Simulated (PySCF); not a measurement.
Species: C6H5F2NO.
SMILES: `[H]/N=C\c1ccc(C(F)F)o1`

Vertical excitations from PySCF (density fitting, frozen core in the response, grid level 2 and gas phase unless stated; continuum runs use non-equilibrium linear response for the excitations) on a GFN2-xTB geometry. Reference run:

| settings | S1, eV (f) | S2, eV (f) | S3, eV (f) | S4, eV (f) | S5, eV (f) | S6, eV (f) | T1, eV (Tamm–Dancoff) | mean α (au) |
| --- | --- | --- | --- | --- | --- | --- | --- | --- |
| PBE0/def2-SVPD, full TDDFT, 6 singlets | 4.41 (0.002) | 5.05 (0.435) | 6.02 (0.007) | 6.74 (0.001) | 6.89 (0.001) | 6.96 (0.217) | 3.06 | 85.2 |

Task: What do these settings give: OLYP/def2-SVPD, IEF-PCM chloroform, TDA, 6 singlets?

Result: 
```csv
settings,"S1, eV (f)","S2, eV (f)","S3, eV (f)","S4, eV (f)","S5, eV (f)","S6, eV (f)","T1, eV (Tamm–Dancoff)",mean α (au)
"OLYP/def2-SVPD, IEF-PCM chloroform, TDA, 6 singlets",4.07 (0.002),4.94 (0.651),5.40 (0.099),5.72 (0.002),5.82 (0.005),6.03 (0.000),–,109.8
```

S1 moves by -0.34 eV; functional, environment and response scheme change together, so the shift can't be laid on one. States are counted by energy in each run and needn't keep their character from row to row.

Task: Give the leading configurations of S1 (H = HOMO, L = LUMO) and the HOMO–LUMO gap of each run.

Result: 
```csv
settings,S1 configurations (weight),S1 (eV),orbital gap (eV),S1 − gap (eV)
"PBE0/def2-SVPD, full TDDFT, 6 singlets",H−1→L 0.96,4.41,5.43,-1.02
"OLYP/def2-SVPD, IEF-PCM chloroform, TDA, 6 singlets",H−1→L 0.99,4.07,3.58,+0.49
```

One conformer (not necessarily the lowest) at the GFN2-xTB geometry, without vibrations or thermal averaging.

Shape of the structure used: `[H]/[N:1]=[CH:2]\[c:3]1[cH:4][cH:5][c:6]([CH:7]([F:8])[F:9])[o:10]1`: N1–C2–C3–C4 180°, C5–C6–C7–F8 -59°.

Run times: of two timed runs behind this (inputs of 15 atoms), the shorter took 23 s of wall time and the longer 40 s, on one thread of Arm Neoverse V2. Of these: TDDFT PBE0/def2-SVPD, 40 s. The hosts were shared, so the times are rough.
